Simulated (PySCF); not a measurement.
H2FInO (SMILES [OH][InH][F]), singlet, geometry from GFN2-xTB (such geometries of metal compounds can be far from the true shape) (core potentials on In); PBE0/def2-SVP, IEF-PCM(water) run with PySCF.

Input for PySCF:
```python
from pyscf import gto, scf, dft, solvent

mol = gto.M(
    atom='''
In   -0.159767   -0.236500    0.084726
H    -0.855326   -1.624618    0.690779
F     1.666624    0.249663    0.583274
O    -0.780930    1.147768   -1.110102
H    -0.068242    1.784027   -1.211011
''',
    basis='def2-svp',
    ecp={'In': 'def2-svp'},
    charge=0,
    spin=0,
    verbose=4,
)

mf = dft.RKS(mol)
mf.xc = 'pbe0'
mf = mf.PCM()
mf.with_solvent.method = 'IEF-PCM'
mf.with_solvent.eps = 78.3553
mf.with_solvent.lebedev_order = 41
mf.kernel()
mf.analyze()
```

The log (banner, timings and long lists left out):

```
PySCF version 2.14.0

[INPUT] verbose = 4
[INPUT] num. atoms = 5
[INPUT] num. electrons = 40
[INPUT] charge = 0
[INPUT] spin (= nelec alpha-beta = 2S) = 0
[INPUT] symmetry False subgroup None
[INPUT] Mole.unit = angstrom
[INPUT] Symbol           X                Y                Z      unit          X                Y                Z       unit  Magmom
[INPUT]  1 In    -0.159767000000  -0.236500000000   0.084726000000 AA   -0.301915873743  -0.446920228460   0.160108935630 Bohr   0.0
[INPUT]  2 H     -0.855326000000  -1.624618000000   0.690779000000 AA   -1.616331887220  -3.070083077039   1.305383122601 Bohr   0.0
[INPUT]  3 F      1.666624000000   0.249663000000   0.583274000000 AA    3.149462912627   0.471794693437   1.102228115580 Bohr   0.0
[INPUT]  4 O     -0.780930000000   1.147768000000  -1.110102000000 AA   -1.475743822457   2.168967174540  -2.097788750332 Bohr   0.0
[INPUT]  5 H     -0.068242000000   1.784027000000  -1.211011000000 AA   -0.128958690193   3.371322428829  -2.288479123836 Bohr   0.0

nuclear repulsion = 129.711193588888
number of shells = 28
number of NR pGTOs = 123
number of NR cGTOs = 64
basis = def2-svp
ecp = {'In': 'def2-svp'}

******** <class 'pyscf.solvent._attach_solvent.PCMRKS'> ********
method = PCMRKS
initial guess = minao
damping factor = 0
level_shift factor = 0
DIIS = <class 'pyscf.scf.diis.CDIIS'>
diis_start_cycle = 1
diis_space = 8
diis_damp = 0
SCF conv_tol = 1e-09
SCF conv_tol_grad = None
SCF max_cycles = 50
direct_scf = True
direct_scf_tol = 1e-13
XC library pyscf.dft.libxc version 7.1.2
    S. Lehtola, C. Steigemann, M. J. T. Oliveira, and M. A. L. Marques,  SoftwareX 7, 1–5 (2018)
XC functionals = pbe0
    C. Adamo and V. Barone,  J. Chem. Phys. 110, 6158 (1999)
    M. Ernzerhof and G. E. Scuseria,  J. Chem. Phys. 110, 5029 (1999)
radial grids:
    Treutler-Ahlrichs [JCP 102, 346 (1995); DOI:10.1063/1.469408] (M4) radial grids

becke partition: Becke, JCP 88, 2547 (1988); DOI:10.1063/1.454033
pruning grids: <function nwchem_prune>
grids dens level: 3
symmetrized grids: False
atomic radii adjust function: <function treutler_atomic_radii_adjust>
small_rho_cutoff = 0
******** <class 'pyscf.solvent.pcm.PCM'> (In testing) ********

WARN: PCM is an experimental feature. It is still in testing.
Features and APIs may be changed in the future.

lebedev_order = 41 (590 grids per sphere)
eps = 78.3553
frozen = False
Set gradient conv threshold to 3.16228e-05
Initial guess from minao.
tot grids = 69840
PCM E_diel = -0.204523552478431
Solvent Energy = -0.204523552478431
init E= -345.166807885813
  HOMO = -0.538160215039091  LUMO = -0.29559276834356  gap/eV = 6.60060
PCM E_diel = -0.0382125922287817
Solvent Energy = -0.0382125922287817
cycle= 1 E= -365.562262705018  delta_E= -20.4  |g|= 1.71  |ddm|=   12
  HOMO = -0.139128642800695  LUMO = 0.0509408835071262  gap/eV = 5.17206
PCM E_diel = -0.0139527099873239
Solvent Energy = -0.0139527099873239
cycle= 2 E= -365.683930628418  delta_E= -0.122  |g|= 1.56  |ddm|= 3.84
  HOMO = -0.339661117628793  LUMO = -0.0280981479903043  gap/eV = 8.47806
PCM E_diel = -0.0230984849110473
Solvent Energy = -0.0230984849110473
cycle= 3 E= -366.091994734633  delta_E= -0.408  |g|= 0.379  |ddm|= 1.42
  HOMO = -0.303318676001924  LUMO = -0.0216216826048405  gap/eV = 7.66537
PCM E_diel = -0.017684550058557
Solvent Energy = -0.017684550058557
cycle= 4 E= -366.117440548748  delta_E= -0.0254  |g|= 0.0916  |ddm|= 0.324
  HOMO = -0.314170955116245  LUMO = -0.0198756281226632  gap/eV = 8.00818
PCM E_diel = -0.018304564700789
Solvent Energy = -0.018304564700789
cycle= 5 E= -366.118949270145  delta_E= -0.00151  |g|= 0.0307  |ddm|=  0.1
  HOMO = -0.312275947422369  LUMO = -0.0199582438554275  gap/eV = 7.95437
PCM E_diel = -0.0184501200180979
Solvent Energy = -0.0184501200180979
cycle= 6 E= -366.119108098131  delta_E= -0.000159  |g|= 0.0034  |ddm|= 0.0224
  HOMO = -0.312777357770914  LUMO = -0.0203207573923408  gap/eV = 7.95815
PCM E_diel = -0.0184046830043886
Solvent Energy = -0.0184046830043886
cycle= 7 E= -366.119110859712  delta_E= -2.76e-06  |g|= 0.000474  |ddm|= 0.00491
  HOMO = -0.31282488073821  LUMO = -0.0203164829570022  gap/eV = 7.95956
PCM E_diel = -0.0184096063848241
Solvent Energy = -0.0184096063848241
cycle= 8 E= -366.119110920096  delta_E= -6.04e-08  |g|= 4.86e-05  |ddm|= 0.0008
  HOMO = -0.312824797921317  LUMO = -0.0203136189257485  gap/eV = 7.95963
PCM E_diel = -0.0184098032432364
Solvent Energy = -0.0184098032432364
cycle= 9 E= -366.119110920996  delta_E= -9e-10  |g|= 1.3e-05  |ddm|= 0.000111
  HOMO = -0.312821086946129  LUMO = -0.0203140553851927  gap/eV = 7.95952
PCM E_diel = -0.0184094161676046
Solvent Energy = -0.0184094161676046
Extra cycle  E= -366.119110920984  delta_E= 1.22e-11  |g|= 1.8e-05  |ddm|= 3.23e-05
converged SCF energy = -366.119110920984
**** SCF Summaries ****
Total Energy =                        -366.119110920983530
Nuclear Repulsion Energy =             129.711193588888278
One-electron Energy =                 -838.510053318460450
Two-electron Energy =                  342.698158224756241
Two-electron Coulomb Energy =          379.153486142112570
DFT Exchange-Correlation Energy =      -36.455327917356307
HOMO-LUMO gap [eV] =                     7.959521749368955
**** MO energy ****
MO #1   energy= -24.6899745486348  occ= 2
MO #2   energy= -19.191761396075   occ= 2
MO #3   energy= -4.72207424474648  occ= 2
MO #4   energy= -3.12389135659084  occ= 2
MO #5   energy= -3.11492617821547  occ= 2
MO #6   energy= -3.11370050599992  occ= 2
MO #7   energy= -1.09520548621509  occ= 2
MO #8   energy= -0.979286715976126 occ= 2
MO #9   energy= -0.79452851589832  occ= 2
MO #10  energy= -0.79126459310383  occ= 2
MO #11  energy= -0.790174099810628 occ= 2
MO #12  energy= -0.788975288150692 occ= 2
MO #13  energy= -0.777449052122674 occ= 2
MO #14  energy= -0.478532220056969 occ= 2
MO #15  energy= -0.424977856766468 occ= 2
MO #16  energy= -0.373054761566392 occ= 2
MO #17  energy= -0.364495650875195 occ= 2
MO #18  energy= -0.345001831513602 occ= 2
MO #19  energy= -0.32534707158616  occ= 2
MO #20  energy= -0.312821086946129 occ= 2
MO #21  energy= -0.0203140553851927 occ= 0
MO #22  energy= -0.0185133013314077 occ= 0
MO #23  energy= 0.0378479915837033 occ= 0
MO #24  energy= 0.0984246858617404 occ= 0
MO #25  energy= 0.141492942015731  occ= 0
MO #26  energy= 0.194682016298976  occ= 0
MO #27  energy= 0.206931142856077  occ= 0
MO #28  energy= 0.247009179471985  occ= 0
Dipole moment(X, Y, Z, Debye): -1.51830, -1.33298,  0.20007
```
